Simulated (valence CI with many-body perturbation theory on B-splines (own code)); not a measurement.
# Energy levels of Og14+

Level of theory: configuration interaction combined with many-body perturbation theory (CI+MBPT): four valence electrons over a frozen Dirac-Fock core [Rn] 5f14, a basis of 7 s, 7 p, 8 d, 6 f, 4 g, 1 h functions for each j, with the one-electron correlation potential Σ1, the two-electron term Σ2, the three-electron term Σ3, Breit, model QED; selected CI, second order for the rest, scaled by the run's own slope (own B-spline code, finite nucleus).

No measured spectrum was set against this ion. As an estimate, terms of the open shell hold to 2 to 4 % of their energy, and close levels can change places. Excitations out of the core, of the other parity, are not computed and may begin above about 50.9 eV (a cautious bound); beyond it only levels of the ground parity were kept, without lifetimes. The start configuration was taken from a lighter ion of the sequence.

Levels 46 to 88 of 88, with energies above the lowest level, (6d3/2^4) J=0. "Leading %" is the weight of the configuration and term that name the level; weights of strongly mixed levels are sums over their largest components and can fall short. In the jj column 3d3/2^4 stands for four electrons in 3d with j = 3/2. Lifetimes count E1, E2, E3, M1 and M2 decay at the calculated energies, and are blank where another channel may lead or the interval is too uncertain; long ones can be off by a factor of two.

| No. | Configuration | Term | J | E (cm⁻¹) | Leading % | g | Second component | Lifetime | Leading jj |
| --- | --- | --- | --- | --- | --- | --- | --- | --- | --- |
| 46 | 6d3 7s | 3P | 0 | 370190 | 98 |  |  | 6.56 μs | 6d3/2^2 6d5/2 7s (96 %) |
| 47 | 6d3 7s | 5P | 3 | 382360 | 42 | 1.417 | 38 % 6d3 7s 3D | 6.67 μs | 6d3/2^2 6d5/2 7s (89 %) |
| 48 | 6d3 7s | 3F | 2 | 394710 | 32 | 1.052 | 22 % 6d3 7s 1D | 5.58 μs | 6d3/2^2 6d5/2 7s (95 %) |
| 49 | 6d3 7s | 5F | 4 | 417970 | 57 | 1.228 | 16 % 6d3 7s 3G |  | 6d3/2 6d5/2^2 7s (93 %) |
| 50 | 6d3 7s | 5F | 5 | 422550 | 50 | 1.222 | 37 % 6d3 7s 3H |  | 6d3/2 6d5/2^2 7s (94 %) |
| 51 | 6d3 7s | 3F | 3 | 427010 | 33 | 1.150 | 23 % 6d3 7s 5F |  | 6d3/2 6d5/2^2 7s (94 %) |
| 52 | 6d3 7s | 3P | 1 | 430830 | 40 | 1.629 | 34 % 6d3 7s 5P |  | 6d3/2 6d5/2^2 7s (97 %) |
| 53 | 6d3 7s | 3D | 2 | 431350 | 34 | 1.328 | 33 % 6d3 7s 5P |  | 6d3/2 6d5/2^2 7s (97 %) |
| 54 | 6d3 7s | 3F | 3 | 435560 | 41 | 1.251 | 29 % 6d3 7s 5P |  | 6d3/2 6d5/2^2 7s (94 %) |
| 55 | 6d3 7s | 3H | 6 | 436160 | 99 | 1.166 |  |  | 6d3/2 6d5/2^2 7s (99 %) |
| 56 | 6d3 7s | 3F | 4 | 436860 | 46 | 1.056 | 34 % 6d3 7s 3H |  | 6d3/2 6d5/2^2 7s (99 %) |
| 57 | 6d3 7s | 3P | 1 | 441770 | 52 | 1.036 | 30 % 6d3 7s 3D |  | 6d3/2 6d5/2^2 7s (95 %) |
| 58 | 6d3 7s | 3P | 0 | 445130 | 98 |  |  |  | 6d3/2 6d5/2^2 7s (96 %) |
| 59 | 6d3 7s | 3D | 3 | 446530 | 49 | 1.219 | 45 % 6d3 7s 3F |  | 6d3/2 6d5/2^2 7s (97 %) |
| 60 | 6d3 7s | 1H | 5 | 446810 | 67 | 1.020 | 30 % 6d3 7s 3H |  | 6d3/2 6d5/2^2 7s (98 %) |
| 61 | 6d3 7s | 3P | 2 | 448230 | 38 | 1.209 | 19 % 6d3 7s 1D |  | 6d3/2 6d5/2^2 7s (94 %) |
| 62 | 6d3 7s | 3F | 4 | 448360 | 74 | 1.192 | 14 % 6d3 7s 1G |  | 6d3/2 6d5/2^2 7s (98 %) |
| 63 | 6d3 7s | 3F | 2 | 454770 | 38 | 0.974 | 30 % 6d3 7s 1D |  | 6d3/2 6d5/2^2 7s (96 %) |
| 64 | 6d3 7s | 1F | 3 | 457400 | 67 | 1.027 | 11 % 6d3 7s 3G |  | 6d3/2 6d5/2^2 7s (94 %) |
| 65 | 6d3 7s | 3D | 1 | 471700 | 80 | 0.607 | 12 % 6d3 7s 1P |  | 6d3/2 6d5/2^2 7s (97 %) |
| 66 | 6d3 7s | 3D | 2 | 474090 | 44 | 1.183 | 29 % 6d3 7s 1D |  | 6d3/2 6d5/2^2 7s (90 %) |
| 67 | 6d3 7s | 3G | 5 | 498320 | 52 | 1.230 | 30 % 6d3 7s 5F |  | 6d5/2^3 7s (95 %) |
| 68 | 6d3 7s | 3F | 4 | 512660 | 40 | 1.104 | 29 % 6d3 7s 1G |  | 6d5/2^3 7s (98 %) |
| 69 | 6d3 7s | 3P | 2 | 518530 | 35 | 1.292 | 26 % 6d3 7s 3D |  | 6d5/2^3 7s (90 %) |
| 70 | 6d3 7s | 3D | 1 | 522910 | 35 | 0.970 | 33 % 6d3 7s 1P |  | 6d5/2^3 7s (96 %) |
| 71 | 6d3 7s | 3D | 3 | 528730 | 59 | 1.287 | 14 % 6d3 7s 1F |  | 6d5/2^3 7s (94 %) |
| 72 | 6d3 7s | 1D | 2 | 537830 | 43 | 1.058 | 18 % 6d3 7s 3D |  | 6d5/2^3 7s (94 %) |
| 73 | 6d2 7s2 | 3F | 2 | 577190 | 73 | 0.765 | 22 % 6d2 7s2 1D |  | 6d3/2^2 7s^2 (97 %) |
| 74 | 6d2 7s2 | 3P | 0 | 603580 | 70 |  | 28 % 6d2 7s2 1S |  | 6d3/2^2 7s^2 (96 %) |
| 75 | 6d2 7s2 | 3F | 3 | 647830 | 98 | 1.082 |  |  | 6d3/2 6d5/2 7s^2 (98 %) |
| 76 | 6d2 7s2 | 3P | 2 | 660650 | 49 | 1.182 | 30 % 6d2 7s2 1D |  | 6d3/2 6d5/2 7s^2 (97 %) |
| 77 | 6d2 7s2 | 1G | 4 | 664370 | 67 | 1.078 | 31 % 6d2 7s2 3F |  | 6d3/2 6d5/2 7s^2 (96 %) |
| 78 | 6d2 7s2 | 3P | 1 | 664830 | 98 | 1.500 |  |  | 6d3/2 6d5/2 7s^2 (98 %) |
| 79 | 5g 6d3 | 3I | 5 | 704470 | 36 | 0.828 | 34 % 5g 6d3 5K |  | 5g7/2 6d3/2^3 (96 %) |
| 80 | 5g 6d3 | 3D | 3 | 710400 | 21 | 1.066 | 15 % 5g 6d3 1F |  | 5g7/2 6d3/2^3 (61 %) |
| 81 | 5g 6d3 | 3G | 3 | 716570 | 21 | 1.029 | 13 % 5g 6d3 3F |  | 5g9/2 6d3/2^3 (61 %) |
| 82 | 5g 6d3 | 3I | 6 | 718680 | 23 | 1.024 | 16 % 5g 6d3 3K |  | 5g9/2 6d3/2^3 (94 %) |
| 83 | 5g 6d3 | 3H | 4 | 719060 | 32 | 0.817 | 30 % 5g 6d3 5I |  | 5g7/2 6d3/2^3 (87 %) |
| 84 | 5g 6d3 | 3F | 2 | 720320 | 32 | 0.924 | 13 % 5g 6d3 1D |  | 5g7/2 6d3/2^3 (97 %) |
| 85 | 5g 6d3 | 3G | 4 | 727390 | 23 | 1.131 | 16 % 5g 6d3 3F |  | 5g9/2 6d3/2^3 (87 %) |
| 86 | 5g 6d3 | 3H | 5 | 728850 | 21 | 1.053 | 17 % 5g 6d3 3G |  | 5g9/2 6d3/2^3 (90 %) |
| 87 | 6d2 7s2 | 3F | 4 | 728980 | 67 | 1.170 | 31 % 6d2 7s2 1G |  | 6d5/2^2 7s^2 (96 %) |
| 88 | 6d2 7s2 | 3P | 2 | 738820 | 46 | 1.217 | 46 % 6d2 7s2 1D |  | 6d5/2^2 7s^2 (98 %) |

Where two levels of one J and parity lie close, their mixing, g and order are uncertain.

The calculation behind this took 6.5 min of wall time on one thread of Intel Xeon at 2.3 GHz. The host was shared with other jobs, which can slow a run.
